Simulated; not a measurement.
P3+, configuration [Ne] 3s1.5 3p0.5 (fractional occupations, a model configuration).

All-electron calculation, scalar-relativistic Kohn-Sham, PBE, spin-unpolarised, spherical densities, finite nucleus; Fermi nuclear charge, rms radius 3.1889 fm. Program: a radial shooting solver on a logarithmic mesh with Libxc functionals.

Energy parts (hartree):
| part | energy |
|---|---|
| total | -339.55906 |
| kinetic | 340.70036 |
| electron-nucleus | -793.13431 |
| Hartree | 134.88089 |
| exchange-correlation | -22.00599 |

Orbitals (lengths in bohr, moments of r in powers of bohr; r(90%) holds 90 % of the orbital's charge):
orbital,occ.,eigenvalue (hartree),r(90%),<r^2>,<r^4>,<r>
1s,2,-78.07772,0.185,0.01444,0.0005398,0.1036
2s,2,-7.82801,0.814,0.3200,0.1869,0.5183
2p,6,-6.01325,0.807,0.2923,0.1857,0.4829
3s,1.5,-1.68717,2.47,3.176,15.65,1.668
3p,0.5,-1.30936,2.76,3.897,24.37,1.838
3d,0,-0.81133,3.44,5.743,57.40,2.213
4s,0,-0.65352,5.28,15.43,337.3,3.703

The highest occupied level is 3p at -35.630 eV. Summed over all electrons, <r^2> = 9.135 bohr^2, which gives a Langevin (diamagnetic) susceptibility term of -7.24 x 10^-6 cm^3/mol.

Run time: the run behind this needed 0.09 s on one thread (processor not recorded).
